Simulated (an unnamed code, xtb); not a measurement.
PBE-D3(BJ) against CCSD(T) for CH2Si, multiplicity 1. Each level is taken at its own relaxed geometries (xtb for GFN-FF, GFN1-xTB, GFN2-xTB; the unnamed code for the rest; where no basis is named, def2-TZVP; correlated levels with the program's default frozen cores; DFT functionals carry a dispersion term only where D3 is named).

The structure compared is the lowest at CCSD(T) among those that both levels reach and that pass the checks made (modes over 15 cm⁻¹, clear bonding, no singlet with degenerate open orbitals and, where defined, T1 under 0.022 for singlets or 0.03 for open shells and <S²> within 0.1 of the pure value). Its geometry at CCSD(T):

```xyz
4

C     -0.1295     0.0116     0.0025
Si     1.5834    -0.1414    -0.0309
H     -0.8088    -0.8436    -0.0197
H     -0.6451     0.9736     0.0481
```
Charge 0, spin multiplicity 1.

```json
[
 {"quantity": "mean C–H bond (Å)", "GFN-FF": "1.067", "GFN1-xTB": "1.091", "GFN2-xTB": "1.082", "BLYP/6-31G*": "1.101", "PBE-D3(BJ)": "…", "CCSD(T)": "1.092"},
 {"quantity": "mean C–Si bond (Å)", "GFN-FF": "1.762", "GFN1-xTB": "1.738", "GFN2-xTB": "1.758", "BLYP/6-31G*": "1.733", "PBE-D3(BJ)": "…", "CCSD(T)": "1.720"},
 {"quantity": "highest mode (cm⁻¹)", "GFN-FF": "-", "GFN1-xTB": "3011", "GFN2-xTB": "3045", "BLYP/6-31G*": "3085", "PBE-D3(BJ)": "…", "CCSD(T)": "3161"},
 {"quantity": "harmonic zero-point energy (kcal/mol)", "GFN-FF": "-", "GFN1-xTB": "13.53", "GFN2-xTB": "13.88", "BLYP/6-31G*": "13.42", "PBE-D3(BJ)": "…", "CCSD(T)": "13.65"}
]
```

Question: Estimate the withheld PBE-D3(BJ) values from the levels shown.

Answer: 
- mean C–H bond (Å), PBE-D3(BJ): 1.098
- mean C–Si bond (Å), PBE-D3(BJ): 1.716
- highest mode (cm⁻¹), PBE-D3(BJ): 3098
- harmonic zero-point energy (kcal/mol), PBE-D3(BJ): 13.28

PBE-D3(BJ) − CCSD(T): mean C–H bond (Å) +0.005; mean C–Si bond (Å) -0.004; highest mode (cm⁻¹) -63; harmonic zero-point energy (kcal/mol) -0.37.

A dash: that level gave no like point that passes the checks, or, for GFN-FF, its modes and saddle points are not compared.

The ab initio and DFT runs are restricted. Only some starts were tried; other isomers or loose complexes may lie lower. Modes are matched by rank, not by symmetry. 

CCSD(T) is a level with limits of its own, so these are differences from it and not errors. Differences are taken before rounding.
CCSD(T): The log notes that the restricted HF determinant, a minimum among restricted ones, is lowered by spin polarisation, as is common in HF with low-lying triplets, stretched bonds or diradicals.
GFN-FF builds its bonding topology from the geometry at which each relaxation starts.
Bonds are judged by distance (1.2 times the sum of covalent radii, 1.32 for bridging hydrogen, 1.5 where pieces are held stiffly; atoms across a flat four-ring of two O, N, S or halogen bridges, and doubly bridged s-block atoms, are not joined).
